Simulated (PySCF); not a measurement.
These 2 structures share the formula C4H7N3S. The calculation used PBE0-D3(BJ)/def2-SVP geometry optimisation, gas phase in PySCF 2.14.0. Energies are electronic, without zero-point or thermal terms, for one conformer each. No frequencies were run at this level. Point groups hold within 0.08 Å.

Problem. Rank from lowest to highest electronic energy at this level (kJ/mol).
A. `CN(C)c1cnns1`
B. `[CH3:1][S:2][c:3]1[n:4][n:5][cH:6][n:7]1[CH3:8]` with C1–S2–C3–N4 -2°

Solution. B (0.0), A (74.9).

```csv
SMILES,E (Eh),E rel (kJ/mol),dipole (D),point group,"A, B, C (MHz)"
CSc1nncn1C,-718.20704,0.0,4.43,–,"3067, 1509, 1025"
CN(C)c1cnns1,-718.17853,74.9,6.12,C1,"3504, 1440, 1036"
```

Problem. How do the relative energies change in single points at PBE0/pcSseg-1 (no added dispersion term) on the same geometries?

Solution. 
```
      SMILES  PBE0-D3(BJ)/def2-SVP (kJ/mol)  PBE0/pcSseg-1 (kJ/mol)  shift
  CSc1nncn1C                            0.0                     0.0    0.0
CN(C)c1cnns1                           74.9                    77.8   +2.9
```

Each column counts from its own lowest isomer. The order is unchanged; the largest shift is 2.9 kJ/mol.

Wall times with 15 atoms in the input: PBE0/pcSseg-1 NMR shielding (2 runs), 25 to 43 s each; PBE0-D3(BJ)/def2-SVP geometry optimisation (2 runs), 74 s to 2.4 min each. They ran on one thread of AMD EPYC 7R43 or Intel Xeon Platinum 8259CL. Each time covers all that its run computed. The hosts were shared with other jobs, which can slow a run.
